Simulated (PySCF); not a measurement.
A geometry optimisation on bis(difluoroboryl)methane (`FB(F)CB(F)F`).

Computed with PBE0-D3(BJ)/def2-SVP geometry optimisation, gas phase (PySCF 2.14.0). Start geometry: GFN2-xTB. The input is one job of a driver script: a line of settings, then coordinates in Å.

Command:
```bash
OMP_NUM_THREADS=1 python probes_run.py task.json out
```

Input:
```
{"job": {"xc": "PBE0", "basis": "def2-SVP", "d3": "d3bj", "grid": 1, "shake": 0.01, "kind": "geom"}, "charge": 0, "multiplicity": 1}
F     -1.717610    -1.249080    -0.817440
B     -1.304920    -0.166470    -0.185700
F     -2.096150     0.890240    -0.296420
C      0.093110    -0.145510     0.618220
B      1.253180     0.274130    -0.327570
F      1.615250     1.537740    -0.483200
F      1.968490    -0.584630    -1.014280
H     -0.004470     0.565860     1.439630
H      0.250930    -1.139420     1.033030
```

Output:
```
step   0  E = -487.79029606  max force = 0.025541
step   1  E = -487.79193493  max force = 0.003762
step   2  E = -487.79232883  max force = 0.003474
step   3  E = -487.79254829  max force = 0.003880
step   4  E = -487.79258432  max force = 0.001044
step   5  E = -487.79260853  max force = 0.000748
step   6  E = -487.79261971  max force = 0.000765
step   7  E = -487.79262771  max force = 0.000903
step   8  E = -487.79262003  max force = 0.000775
step   9  E = -487.79261624  max force = 0.000433
step  10  E = -487.79261275  max force = 0.000130
step  11  E = -487.79261054  max force = 0.000179
optimisation converged
```

Energies in Eh; «max force» is the largest Cartesian gradient component in Eh/bohr.

**Question.** Give the first gradient maximum in eV/Å.

**Answer.** With 1 Eh/bohr = 51.422 eV/Å, 1.313 eV/Å.

**Question.** How much energy does the optimisation release, in eV?

**Answer.** E(step 0) − E(last step) = 0.002314 Eh, which is 0.063 eV.

Main results: final energy -487.79261 Eh after 11 steps; dipole 1.79 D.

**Question.** Give the final coordinates.

**Answer.** 0.077 Å rms from the input after alignment:
```
atom  x, y, z in Å
F1    -1.5063   -1.2049   -1.1100
B2    -1.2139   -0.1299   -0.4037
F3    -1.9269    0.9527   -0.6486
C4    -0.0543   -0.1265    0.6386
B5     1.2730    0.2271   -0.1011
F6     1.7447    1.4587   -0.1249
F7     1.9612   -0.6833   -0.7648
H8    -0.2560    0.6246    1.4147
H9     0.0370   -1.1356    1.0667
```

**Question.** Estimate the wall time. Hardware: one thread of an Arm Neoverse V2 (shared host). And the peak memory of the process?

**Answer.** About 34 s, with 0.45 GiB resident at the peak, the Python interpreter and its libraries included.
Labels such as C1 count atoms from 1, the log's own numbers from 0.
